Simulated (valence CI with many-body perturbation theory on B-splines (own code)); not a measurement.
# Ac XVII: magnetic and hyperfine properties of the levels

Computed by relativistic CI+MBPT: five valence electrons over a frozen Dirac-Fock core [Xe] 4f14, radial functions for each j: 7 s, 7 p, 8 d, 6 f, 4 g, 1 h, with the one-electron correlation potential Σ1 (screened to all orders), the two-electron term Σ2, the three-electron term Σ3, Breit, model QED; selected single and double excitations, second order for the rest, scaled by the run's own slope (own B-spline code, finite nucleus).

No measured spectrum was set against this ion. As an estimate, terms of the open shell hold to 2 to 4 % of their energy, and close levels can change places. Among the levels kept, up to 800 cm⁻¹ of a level comes from second order outside the variational space, and about a tenth of that is noise between levels of different J, which matters for small intervals. Excitations out of the core, of the other parity, are not computed and may begin above about 67.5 eV (a cautious bound); beyond it only levels of the ground parity were kept, without lifetimes.

A/g_I is the dipole constant over the nuclear g factor μ/I (μ in nuclear magnetons, uniformly magnetised nucleus), B/Q the quadrupole constant per barn. Both hold the static response of the core; the bare values leave it out. Large factors of s and p1/2 electrons are usually good to 5 to 10 %; those of open d and f shells near neutrality can be off by tens of per cent, and small factors of p3/2, d and f electrons come from cancelling terms and can be off by a factor of two or in sign, in half-filled shells by more. B is blank for J = 1/2, where it vanishes, and for nearly pure S terms. Energies count from the lowest level.

Levels are named by their leading jj configuration (3d3/2^4 stands for four electrons in 3d with j = 3/2), which in mixed levels can hold well under half, so a name can repeat and another be missing. Letters in brackets count levels of one name in rising energy.

| Level | E (cm⁻¹) | g | A/g_I (MHz) | A/g_I bare | B/Q (MHz/b) | B/Q bare |
| --- | --- | --- | --- | --- | --- | --- |
| (5d3/2^4 5d5/2) J=5/2 | 0 | 1.441 | 356 | 2490 | 5070 | 4370 |
| (5d3/2^3 5d5/2^2) J=5/2 [a] | 41040 | 1.313 | 566 | 1830 | 3030 | 2640 |
| (5d3/2^3 5d5/2^2) J=7/2 [a] | 60335 | 1.161 | 2880 | 3610 | 7750 | 6950 |
| (5d3/2^3 5d5/2^2) J=3/2 [a] | 62250 | 1.215 | 3300 | 4510 | 6000 | 5380 |
| (5d3/2^3 5d5/2^2) J=11/2 | 64685 | 1.129 | 3940 | 4680 | -744 | -865 |
| (5d3/2^3 5d5/2^2) J=9/2 | 70041 | 1.150 | 3390 | 4160 | 7100 | 6330 |
| (5d3/2^3 5d5/2^2) J=5/2 [b] | 73230 | 1.141 | 3560 | 4300 | 471 | 493 |
| (5d3/2^3 5d5/2^2) J=1/2 | 76507 | 1.800 | -5420 | -2130 |  |  |
| (5d3/2^3 5d5/2^2) J=7/2 [b] | 82190 | 1.094 | 4490 | 5100 | -7730 | -6930 |
| (5d3/2^2 5d5/2^3) J=5/2 [a] | 101810 | 1.255 | 861 | 1790 | 355 | 295 |
| (5d3/2^3 5d5/2^2) J=3/2 [b] | 102040 | 0.783 | 8810 | 8220 | -6880 | -6180 |
| (5d3/2^2 5d5/2^3) J=7/2 [a] | 112320 | 1.220 | 2160 | 3130 | -838 | -758 |
| (5d3/2^2 5d5/2^3) J=11/2 | 115450 | 1.082 | 4190 | 4650 | 194 | 177 |
| (5d3/2^2 5d5/2^3) J=9/2 [a] | 117980 | 1.149 | 3270 | 3980 | -1200 | -1080 |
| (5d3/2^2 5d5/2^3) J=1/2 [a] | 120830 | 0.586 | 13100 | 12000 |  |  |
| (5d3/2^2 5d5/2^3) J=13/2 | 124910 | 1.076 | 4490 | 4970 | -14.0 | -5.53 |
| (5d3/2^2 5d5/2^3) J=3/2 [a] | 125020 | 1.195 | 2940 | 3910 | 196 | 142 |
| (5d3/2^2 5d5/2^3) J=5/2 [b] | 127000 | 1.015 | 5260 | 5480 | -1370 | -1170 |
| (5d3/2^2 5d5/2^3) J=9/2 [b] | 137140 | 1.111 | 3890 | 4480 | 454 | 420 |
| (5d3/2^2 5d5/2^3) J=7/2 [b] | 139440 | 0.992 | 5880 | 6080 | -330 | -260 |
| (5d3/2^2 5d5/2^3) J=5/2 [c] | 141190 | 1.046 | 4830 | 5170 | 1250 | 1070 |
| (5d3/2^2 5d5/2^3) J=3/2 [b] | 144750 | 0.841 | 7960 | 7570 | 700 | 665 |
| (5d3/2^2 5d5/2^3) J=1/2 [b] | 151040 | 1.820 | -5950 | -2600 |  |  |
| (5d3/2^2 5d5/2^3) J=7/2 [c] | 152150 | 1.051 | 5060 | 5490 | 541 | 467 |
| (5d3/2^2 5d5/2^3) J=9/2 [c] | 164160 | 1.106 | 3970 | 4550 | 3810 | 3530 |
| (5d3/2 5d5/2^4) J=5/2 [a] | 172120 | 1.259 | 1210 | 2250 | -3320 | -2930 |
| (5d3/2 5d5/2^4) J=7/2 [a] | 185750 | 1.194 | 2560 | 3440 | -9300 | -8360 |
| (5d3/2^2 5d5/2^3) J=3/2 [c] | 185870 | 1.157 | 3020 | 3730 | -3150 | -2850 |
| (5d3/2^2 5d5/2^3) J=5/2 [d] | 189270 | 1.137 | 2980 | 3560 | 3200 | 2970 |
| (5d3/2 5d5/2^4) J=11/2 | 190640 | 1.072 | 4400 | 4830 | 557 | 713 |
| (5d3/2 5d5/2^4) J=3/2 [a] | 191180 | 0.990 | 5150 | 5160 | -6260 | -5610 |
| (5d3/2 5d5/2^4) J=9/2 | 200810 | 1.115 | 3710 | 4280 | -10100 | -9120 |
| (5d3/2 5d5/2^4) J=5/2 [b] | 207340 | 1.114 | 3710 | 4290 | 758 | 681 |
| (5d3/2 5d5/2^4) J=7/2 [b] | 211260 | 0.994 | 5440 | 5550 | 9910 | 8920 |
| (5d3/2 5d5/2^4) J=1/2 | 224380 | 1.126 | -643 | -985 |  |  |
| (5d3/2 5d5/2^4) J=3/2 [b] | 247700 | 0.877 | 8200 | 8090 | 9410 | 8490 |
| (5d5/2^5) J=5/2 | 261250 | 1.155 | 2750 | 3400 | -9510 | -8480 |
| (5d3/2^4 6s) J=1/2 | 635410 | 2.379 | 253000 | 238000 |  |  |
| (5d3/2^3 5d5/2 6s) J=3/2 [a] | 678350 | 1.763 | 77100 | 73300 | 2580 | 2260 |
| (5d3/2^3 5d5/2 6s) J=1/2 | 689750 | 1.150 | -74900 | -69100 |  |  |

Task: Take the isotope of mass number 227, with I = 3/2, μ = 1.1 μN and Q = 1.74 b. What is the hyperfine structure of (5d3/2^3 5d5/2^2) J=3/2 [a]?

Result: From the table A = 2420 MHz, B = 10400 MHz. Shifts from the centre of gravity in MHz: F = 0: 3920, F = 1: -4060, F = 2: -9620, F = 3: 8040.

Time and hardware: the calculation behind this took 25 min of wall time on one thread of Intel Xeon at 2.3 GHz. The host was shared with other jobs, which can slow a run.
